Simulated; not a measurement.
Cost and result for the atomization energy of CH8B2SSi, SMILES `BS[SiH2]BC` (13 atoms, 12 bonds).

Cartesian coordinates in Å:
```
B -0.1384 -2.2950 -0.7156
S -0.4191 -1.1254 -2.0171
Si -1.1735 0.5809 -0.8888
B 0.5254 1.2225 -0.0308
C 0.9448 0.8884 1.4230
H 0.3032 -3.3558 -1.0351
H -0.3855 -2.0372 0.4238
H -1.7626 1.4977 -1.9010
H -2.2546 0.1046 0.0145
H 1.2612 1.8713 -0.7223
H 2.0218 0.7804 1.5695
H 0.6640 1.8023 1.9780
H 0.4132 0.0651 1.9018
```

Charge 0, multiplicity 1. The structure was optimised at the PBE0-D4/def2-TZVP level. It is one conformer, not always the lowest. Program: an electronic-structure code. All runs use 4 threads of an Arm Neoverse N1 on a shared host. Times are those of one run each, without the atoms' runs, and a repeat can differ threefold. Electronic energies, without spin–orbit coupling; frozen cores. CCSD(T)/CBS adds CCSD(T) − MP2 in def2-TZVPP to the MP2 limit, and its time is that of the two runs behind it. T1 = 0.014. B3LYP takes the VWN-RPA correlation (the form of Gaussian; ORCA's B3LYP/G).

CCSD(T)/CBS is a level of theory with its own doubt, some kJ/mol a heavy atom from the limit and from the frozen cores, so smaller differences don't rank the functionals.

```tsv
level	functions	wall time	atomization (kcal/mol)	difference from CCSD(T)/CBS	per bond
PBE-D4/def2-TZVPP (with forces)	289	5.5 s	1082.9	15.2	1.3
PBE0-D4/def2-TZVPP	289	6.5 s	1075.9	8.2	0.7
r2SCAN-D4/def2-TZVPP (with forces)	289	10 s	1080.6	12.9	1.1
B3LYP-D4/def2-TZVPP (with forces)	289	11 s	1075.2	7.5	0.6
B2PLYP/def2-TZVPP	289	12 s	1060.6	-7.1	-0.6
ωB97X-V/def2-TZVPP	289	17 s	1077.6	9.9	0.8
ωB97M-V/def2-TZVPP (with forces)	289	24 s	1077.1	9.4	0.8
MP2/def2-QZVPP	551	50 s	1065.8	-1.9	-0.2
CCSD(T)/def2-TZVPP	289	5.5 min	1043.9	-23.8	-2.0
CCSD(T)/CBS(def2)	–	6.4 min	1067.7	0.0	0.0
```

The D4 term adds +11.5 kcal/mol with B3LYP and +6.1 kcal/mol with PBE0; it sums over pairs of atoms, weighted by their polarisabilities, and B3LYP, whose exchange is more repulsive, gets the larger term. From PBE to PBE0 (25 % exact exchange), in def2-TZVPP and without D4, the atomization energy moves by −6.0 kcal/mol: exact exchange takes away binding that semilocal exchange gives to molecules. In def2-TZVPP, CCSD(T) changes the Hartree–Fock value by +213.5 kcal/mol (the triples alone add +12.2 kcal/mol) and MP2 changes it by +221.5 kcal/mol; breaking electron pairs costs correlation energy, which Hartree–Fock lacks.
